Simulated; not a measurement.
Problem. These are the eigenvalues of the occupied orbitals of an atom or ion with whole-number occupations (eV). Calculated with a radial shooting solver on a logarithmic mesh with Libxc functionals: scalar-relativistic Kohn-Sham, r2SCAN, spin-unpolarised, spherical densities, finite nucleus; meta-GGA in the generalised Kohn-Sham scheme; Fermi nuclear charge, rms radius of each element as measured or else 0.836 A^(1/3) + 0.57 fm.

orbital  eigenvalue
1s        -119164.7
2s        -22417.48
2p        -18564.25
3s        -5701.301
3p        -4630.601
3d        -3712.240
4s        -1476.734
4p        -1125.859
4d        -775.3866
4f        -406.4859
5s        -336.4891
5p        -227.7160
5d        -112.9016
6s         -57.2516
6p         -30.9900
5f         -10.2052
7s          -9.2534
6d          -7.7537

Which element is it, and in what charge state? The configuration may be excited.

Solution. Z = 93, neptunium, charge +1: Np+ in [Rn] 5f4 6d1 7s1. The list shows which subshells hold electrons but not how many an open one holds; the 1s level, -4379.2 hartree, gives Z - s = 93.6 by -(Z - s)^2/2, which with screening and relativity narrows Z to a few neighbours, and the depths of the outer levels then fix element, charge and occupations together.

Run time: the calculation behind this took 0.31 s (wall time) on one thread (processor not recorded).
